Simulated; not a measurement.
Reactions of H$_{4}$Se$_{2}$Si (`[SeH][SiH2][SeH]`).

Computed with an electronic-structure code on PBE0-D4/def2-TZVP structures; ΔE is electronic, products minus reactants. CBS: MP2 limit from def2 TZ/QZ plus the TZ coupled-cluster correction, frozen cores. This one scheme is used for every species. DFT in def2-TZVPP. B3LYP here is the variant with VWN-RPA as its local correlation; programs differ in this. For Se outer-core shells are correlated without core-valence functions, which leaves a few kJ/mol of doubt a bond. Scalar relativity is left out up to krypton. One conformer a species, not always the lowest. Close contacts that the SMILES don't draw, and that count in the energies: Se···B 2.28 Å in `C#CB[SiH2][SeH]`; Se···B 2.35 Å in `CBC[SeH]`.

```json
{"reaction": "`[SeH][SiH2][SeH]` + `BC#C` → `C#CB[SiH2][SeH]` + H₂Se", "B2PLYP (kJ/mol)": "77", "PBE-D4 (kJ/mol)": "47", "PBE0-D4 (kJ/mol)": "58", "B3LYP-D4 (kJ/mol)": "74", "CCSD(T)/CBS(def2) (kJ/mol)": "73"}
{"reaction": "`[SeH][SiH2][SeH]` + `P[SeH]` → `P[Se][SiH2][SeH]` + H₂Se", "B2PLYP (kJ/mol)": "0", "PBE-D4 (kJ/mol)": "-2", "PBE0-D4 (kJ/mol)": "-2", "B3LYP-D4 (kJ/mol)": "-2", "CCSD(T)/CBS(def2) (kJ/mol)": "-2"}
{"reaction": "`[SeH][SiH2][SeH]` + `O[SiH2]PO` → `OP[SiH2][SeH]` + `O[SiH2][SeH]`", "B2PLYP (kJ/mol)": "-5", "PBE-D4 (kJ/mol)": "-6", "PBE0-D4 (kJ/mol)": "-6", "B3LYP-D4 (kJ/mol)": "-5", "CCSD(T)/CBS(def2) (kJ/mol)": "-5"}
{"reaction": "`[SeH][SiH2][SeH]` + `CBCF` → `CBC[SeH]` + `F[SiH2][SeH]`", "B2PLYP (kJ/mol)": "-142", "PBE-D4 (kJ/mol)": "-134", "PBE0-D4 (kJ/mol)": "-134", "B3LYP-D4 (kJ/mol)": "-134", "CCSD(T)/CBS(def2) (kJ/mol)": "-148"}
{"reaction": "`[SeH][SiH2][SeH]` + `COC(C)=N` → `CO[SiH2][SeH]` + `CC(=N)[SeH]`", "B2PLYP (kJ/mol)": "2", "PBE-D4 (kJ/mol)": "13", "PBE0-D4 (kJ/mol)": "18", "B3LYP-D4 (kJ/mol)": "3", "CCSD(T)/CBS(def2) (kJ/mol)": "4"}
{"reaction": "`[SeH][SiH2][SeH]` + `P[SiH2]CCl` → `P[SiH2][SeH]` + `ClC[SiH2][SeH]`", "B2PLYP (kJ/mol)": "-1", "PBE-D4 (kJ/mol)": "0", "PBE0-D4 (kJ/mol)": "0", "B3LYP-D4 (kJ/mol)": "0", "CCSD(T)/CBS(def2) (kJ/mol)": "-1"}
{"reaction": "`[SeH][SiH2][SeH]` + NH₃ → `N[SiH2][SeH]` + H₂Se", "B2PLYP (kJ/mol)": "7", "PBE-D4 (kJ/mol)": "18", "PBE0-D4 (kJ/mol)": "17", "B3LYP-D4 (kJ/mol)": "9", "CCSD(T)/CBS(def2) (kJ/mol)": "14"}
{"reaction": "`[SeH][SiH2][SeH]` + `OCF` → `FCO[SiH2][SeH]` + H₂Se", "B2PLYP (kJ/mol)": "-31", "PBE-D4 (kJ/mol)": "-15", "PBE0-D4 (kJ/mol)": "-17", "B3LYP-D4 (kJ/mol)": "-31", "CCSD(T)/CBS(def2) (kJ/mol)": "-27"}
{"reaction": "`[SeH][SiH2][SeH]` + `OPO` → `OP(O)[SeH]` + `[SiH3][SeH]`", "B2PLYP (kJ/mol)": "36", "PBE-D4 (kJ/mol)": "28", "PBE0-D4 (kJ/mol)": "35", "B3LYP-D4 (kJ/mol)": "31", "CCSD(T)/CBS(def2) (kJ/mol)": "40"}
{"reaction": "`[SeH][SiH2][SeH]` + `[AlH2][NH][SiH3]` → `[SiH3][NH][AlH][SeH]` + `[SiH3][SeH]`", "B2PLYP (kJ/mol)": "-59", "PBE-D4 (kJ/mol)": "-54", "PBE0-D4 (kJ/mol)": "-57", "B3LYP-D4 (kJ/mol)": "-57", "CCSD(T)/CBS(def2) (kJ/mol)": "-60"}
```

Largest T1 diagnostic: 0.014, for `BC#C`.

Wall times of runs on species here (3 to 12 atoms): PBE-D4/def2-TZVPP single point (27 runs), 0.8 to 16 s each; PBE0-D4/def2-TZVPP single point (27 runs), 0.46 to 19 s each; B3LYP-D4/def2-TZVPP single point (27 runs), 0.81 to 24 s each; PBE0-D4/def2-TZVP relaxation (27 runs), 2.4 s to 3.4 min each; CCSD(T)/def2-TZVPP single point (27 runs), 1.4 s to 7 min each; PBE0-D4/def2-TZVP vibrational analysis (22 runs), 4.5 s to 7.7 min each. They ran on 2 to 4 threads of various AMD EPYC, Arm Neoverse and Intel Xeon processors (where recorded). Some hosts were shared with other jobs. The program was a development build.
